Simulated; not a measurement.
Reaction (cleavage of the Si–In bond): `[F][InH][SiH3]` + `NC(N)(F)F` → `NC(F)(F)N[SiH3]` + `[F][InH2]`

Program: an electronic-structure code. Geometries: PBE0-D4/def2-TZVP. ΔE: electronic, gas phase. CBS: MP2 limit from def2 TZ/QZ plus the TZ coupled-cluster correction, frozen cores. Functionals use def2-TZVPP. B3LYP here is the variant with VWN-RPA as its local correlation; programs differ in this. Elements past krypton have def2 core potentials. For In outer-core shells are correlated without core-valence functions, which leaves a few kJ/mol of doubt a bond. Each species was taken in one conformer, which may not be the lowest.

| level | ΔE (kJ/mol) | difference from CCSD(T)/CBS |
| --- | --- | --- |
| r2SCAN-D4 | -6.3 | 2.5 |
| PBE0-D4 | -0.5 | 8.3 |
| B3LYP-D4 | -9.5 | -0.7 |
| ωB97X-V | -12.6 | -3.8 |
| r2SCAN | -5.0 | 3.8 |
| HF/def2-TZVPP | -17.9 | -9.1 |
| SCS-MP2/def2-TZVPP | -16.1 | -7.3 |
| CCSD/def2-TZVPP | -11.5 | -2.7 |
| HF/def2-QZVPP | -19.2 | -10.4 |
| MP2/CBS(def2) | -11.8 | -3.0 |
| CCSD(T)/CBS | -8.8 | 0 |

Largest T1 diagnostic among the species: 0.016.

From PBE to PBE0 (25 % exact exchange), in def2-TZVPP and without D4, ΔE moves by −5.4 kJ/mol. In def2-TZVPP, CCSD(T) changes the Hartree–Fock value by +6.8 kJ/mol (the triples alone add +0.4 kJ/mol) and MP2 changes it by +3.8 kJ/mol.

CCSD(T)/CBS has its own doubt, a few kJ/mol and more with outer-core shells, so smaller differences from it don't rank the levels.

Wall-clock times of runs on species here (4 to 12 atoms): PBE0-D4/def2-TZVPP single point (4 runs), 0.9 to 9.6 s each on 2 to 4 threads; wB97X-V/def2-TZVPP single point (4 runs), 2 to 17 s each on 2 to 4 threads; CCSD(T)/def2-QZVPP single point, 46 s on 2 threads; CCSD(T)/def2-TZVPP single point (4 runs), 5.5 s to 7.5 min each on 2 to 4 threads. They ran on AMD EPYC 9B45 or Intel Xeon at 2.5 GHz (where recorded). Some hosts were shared, and the program was a development build.
